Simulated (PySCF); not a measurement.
Ligands exchanged one at a time, Ga OCH3-C2H5. Isolated molecules, 0 K electronic values unless said otherwise. One relaxed conformer stands for each flexible species; it need not be the lowest. Strings in code marks are SMILES.

The S1–T1 gap (TDA) from two functionals at the same geometries (PBE0-D3(BJ)/def2-SVP), both in PySCF: PBE-D3(BJ)/def2-TZVP and PBE0-D3(BJ)/def2-TZVP. Excitations are Tamm–Dancoff values on a coarser integration grid. The basis has no diffuse functions, so Rydberg states are missing or too high.

| species | PBE-D3(BJ)/def2-TZVP (eV) | PBE0-D3(BJ)/def2-TZVP (eV) |
|---|---|---|
| 0 of 3 OCH3 replaced by C2H5 (`[O]([Ga]([O]C)[O]C)C`) | 0.26 | 0.33 |
| 1 of 3 OCH3 replaced by C2H5 (`C[CH2][Ga]([O]C)[O]C`) | 0.19 | 0.36 |
| 2 of 3 OCH3 replaced by C2H5 (`C[CH2][Ga]([CH2]C)[O]C`) | 0.21 | 0.26 |
| 3 of 3 OCH3 replaced by C2H5 | 0.26 | 0.30 |

Over these rows, drawn at random from the members with no instability flagged (it was tested for open shells, ions and some series alone), PBE minus PBE0-D3(BJ): mean -0.08 eV, from -0.17 eV to -0.04 eV.
